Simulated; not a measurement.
Sg+, configuration [Rn] 5f14 6d3 7s2.

Calculated with a radial shooting solver on a logarithmic mesh with Libxc functionals: non-relativistic Kohn-Sham, SCAN, spin-unpolarised, spherical densities, point nucleus; meta-GGA in the generalised Kohn-Sham scheme; relativity is left out, which matters for an element this heavy.

Energy parts (eV):
total: -977735.84
kinetic: 977566.68
electron-nucleus: -2318384.62
Hartree: 378080.82
exchange-correlation: -14998.73

Orbitals (lengths in bohr, moments of r in powers of bohr; r(max) is where P^2 peaks; r(90%) holds 90 % of the orbital's charge):
[
 {"orbital": "1s", "occ.": "2", "eigenvalue (eV)": "-134939.0", "<r^4>": "1.852e-07", "r(90%)": "0.0253", "r(max)": "0.009469"},
 {"orbital": "2s", "occ.": "2", "eigenvalue (eV)": "-24120.53", "<r^4>": "0.00002828", "r(90%)": "0.0907", "r(max)": "0.05098"},
 {"orbital": "2p", "occ.": "6", "eigenvalue (eV)": "-23443.58", "<r^4>": "0.00001739", "r(90%)": "0.0804", "r(max)": "0.03943"},
 {"orbital": "3s", "occ.": "2", "eigenvalue (eV)": "-6390.236", "<r^4>": "0.0008699", "r(90%)": "0.212", "r(max)": "0.1365"},
 {"orbital": "3p", "occ.": "6", "eigenvalue (eV)": "-6045.878", "<r^4>": "0.0007449", "r(90%)": "0.205", "r(max)": "0.1276"},
 {"orbital": "3d", "occ.": "10", "eigenvalue (eV)": "-5403.300", "<r^4>": "0.0004625", "r(90%)": "0.183", "r(max)": "0.09905"},
 {"orbital": "4s", "occ.": "2", "eigenvalue (eV)": "-1753.544", "<r^4>": "0.01508", "r(90%)": "0.431", "r(max)": "0.2921"},
 {"orbital": "4p", "occ.": "6", "eigenvalue (eV)": "-1585.608", "<r^4>": "0.01509", "r(90%)": "0.432", "r(max)": "0.2879"},
 {"orbital": "4d", "occ.": "10", "eigenvalue (eV)": "-1271.808", "<r^4>": "0.01463", "r(90%)": "0.430", "r(max)": "0.2743"},
 {"orbital": "4f", "occ.": "14", "eigenvalue (eV)": "-834.1030", "<r^4>": "0.01239", "r(90%)": "0.414", "r(max)": "0.2268"},
 {"orbital": "5s", "occ.": "2", "eigenvalue (eV)": "-411.4818", "<r^4>": "0.2295", "r(90%)": "0.847", "r(max)": "0.5804"},
 {"orbital": "5p", "occ.": "6", "eigenvalue (eV)": "-340.1310", "<r^4>": "0.2642", "r(90%)": "0.879", "r(max)": "0.5916"},
 {"orbital": "5d", "occ.": "10", "eigenvalue (eV)": "-212.2537", "<r^4>": "0.3732", "r(90%)": "0.962", "r(max)": "0.6166"},
 {"orbital": "6s", "occ.": "2", "eigenvalue (eV)": "-66.7406", "<r^4>": "5.588", "r(90%)": "1.89", "r(max)": "1.212"},
 {"orbital": "5f", "occ.": "14", "eigenvalue (eV)": "-55.1093", "<r^4>": "1.071", "r(90%)": "1.24", "r(max)": "0.6790"},
 {"orbital": "6p", "occ.": "6", "eigenvalue (eV)": "-45.7292", "<r^4>": "8.787", "r(90%)": "2.12", "r(max)": "1.310"},
 {"orbital": "6d", "occ.": "3", "eigenvalue (eV)": "-15.1010", "<r^4>": "38.78", "r(90%)": "3.07", "r(max)": "1.656"},
 {"orbital": "7s", "occ.": "2", "eigenvalue (eV)": "-11.1919", "<r^4>": "234.1", "r(90%)": "4.83", "r(max)": "2.983"}
]

The highest occupied level is 7s at -11.192 eV. The electron density at the nucleus is 8.638e+05 e/bohr^3.

The calculation behind this took 0.56 s (wall time) on one thread (processor not recorded).
